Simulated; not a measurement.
Task: Md LIII, configuration [Kr] 4d10 4f3 (the NIST ground configuration). Method: Dirac Kohn-Sham, PBE, spin-unpolarised, spherical densities, finite nucleus; open shells fill j = l - 1/2 first; Fermi nuclear charge, rms radius 5.89 fm (estimated from 0.836 A^(1/3) + 0.57 fm); computed with a radial shooting solver on a logarithmic mesh with Libxc functionals. Some entries of the table are withheld. Estimate them.

| orbital | occ. | eigenvalue (eV) | r(max) (bohr) |
|---|---|---|---|
| 1s1/2 | 2 | -148308.9 | 0.006778 |
| 2s1/2 | 2 | -30776.12 | 0.04183 |
| 2p1/2 | 2 | -29904.44 | (1) |
| 2p3/2 | 4 | -23744.09 | (2) |
| 3s1/2 | 2 | -9828.722 | 0.1186 |
| 3p1/2 | 2 | -9425.108 | 0.1089 |
| 3p3/2 | 4 | -7951.349 | 0.1286 |
| 3d3/2 | 4 | -7324.853 | 0.09816 |
| 3d5/2 | 6 | -7043.029 | 0.1032 |
| 4s1/2 | 2 | -4243.211 | 0.2563 |
| 4p1/2 | 2 | -4056.990 | 0.2506 |
| 4p3/2 | 4 | -3598.011 | 0.2837 |
| 4d3/2 | 4 | -3310.977 | 0.2677 |
| 4d5/2 | 6 | -3224.198 | 0.2764 |
| 4f5/2 | 3 | -2874.895 | (3) |
| 4f7/2 | 0 | -2847.869 | (4) |
| 5s1/2 | 0 | -2329.782 | 0.4732 |
| 5p1/2 | 0 | (5) | 0.4739 |
| 5p3/2 | 0 | (6) | 0.5214 |
| 5d3/2 | 0 | -1918.371 | 0.5200 |
| 5d5/2 | 0 | -1882.182 | 0.5320 |
| 5f5/2 | 0 | (7) | 0.5141 |
| 5f7/2 | 0 | (8) | 0.5189 |

Result: 
(1) 2p1/2 r(max) (bohr): 0.02891
(2) 2p3/2 r(max) (bohr): 0.03909
(3) 4f5/2 r(max) (bohr): 0.2228
(4) 4f7/2 r(max) (bohr): 0.2263
(5) 5p1/2 eigenvalue (eV): -2240.875
(6) 5p3/2 eigenvalue (eV): -2055.285
(7) 5f5/2 eigenvalue (eV): -1723.387
(8) 5f7/2 eigenvalue (eV): -1711.902

Cost: the run behind this needed 0.17 s on one thread (processor not recorded).
